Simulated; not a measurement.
C$_{3}$H$_{5}$BrO, SMILES `C[C@H]1O[C@@H]1Br`. The species carries charge 0 and has multiplicity 1. Correlated methods include outer-core shells of Br, which these sets cover unevenly. Scalar relativity is left out up to krypton.

Z-matrix (Å, degrees):
```
C
C 1 1.493
H 1 1.093 2 110.2
H 1 1.093 2 110.4 3 -119.2
H 1 1.091 2 111.0 3 120.5
O 2 1.438 1 116.8 3 -164.3
C 2 1.454 1 122.7 3 -97.8
H 2 1.088 1 116.9 3 57.7
Br 7 1.924 2 120.7 1 150.7
H 7 1.085 2 122.8 1 2.4
```

Task: Give the diagnostics of a CCSD(T)/def2-TZVPP run (frozen core). (Best estimate.)

Result: the program gave: T1 = 0.0102, largest single amplitude 0.010, largest double 0.017, (T) share of the correlation energy 4.0 %, 9 CCSD cycles. The RHF solution is stable towards an unrestricted one. T1 lies under the customary mark of 0.02 for closed shells.
